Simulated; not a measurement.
Values are calculated unless marked as measured or tabulated.
Ionisation ladder of gallium, from Ga XXIII to Ga XXXI. Each ion is in the ground configuration listed by NIST, and IE = E(next ion) - E(this ion), with E = 0 for the bare nucleus. Code: a radial shooting solver on a logarithmic mesh with Libxc functionals. Model: scalar-relativistic Kohn-Sham, exchange-only LDA, spin-polarised, spherical densities, point nucleus; open shells are filled with parallel spins first.

species,configuration,"IE, Delta-SCF (eV)",<r> HOMO (bohr),"IE, NIST (eV)",kind,error (eV)
Ga XXIII,[He] 2s2 2p5,2130.9,0.184,2129,semi-emp.,+1.9
Ga XXIV,[He] 2s2 2p4,2246.8,0.181,2258,semi-emp.,-11.2
Ga XXV,[He] 2s2 2p3,2409.0,0.178,2391,semi-emp.,+18.0
Ga XXVI,[He] 2s2 2p2,2534.8,0.175,2544,semi-emp.,-9.1
Ga XXVII,[He] 2s2 2p1,2659.5,0.173,2683,semi-emp.,-23.5
Ga XXVIII,[He] 2s2,2857.8,0.200,2868,semi-emp.,-10.2
Ga XXIX,[He] 2s1,2981.2,0.198,2984.4,theory,-3.2
Ga XXX,[He],12675.4,0.0483,12696.6,theory,-21.1
Ga XXXI,1s1,13208.8,0.0476,13239.5,theory,-30.7

Reference values: NIST Atomic Spectra Database (exp. = measured, semi-emp. = semi-empirical, theory = theoretical value adopted there). The ionisation energy per charge of the ion left behind rises most, in proportion, at Ga XXX ([He]), from 102.80 to 422.51 eV. Against the entries that are not theoretical the mean signed error is -0.2 % and the largest -0.9 %. Open shells are spherical and high-spin; term and fine-structure splittings are not resolved.

Run times: 9 timed runs behind this needed 0.03 to 0.09 s of wall time each (median 0.09 s), on one thread (processor not recorded).
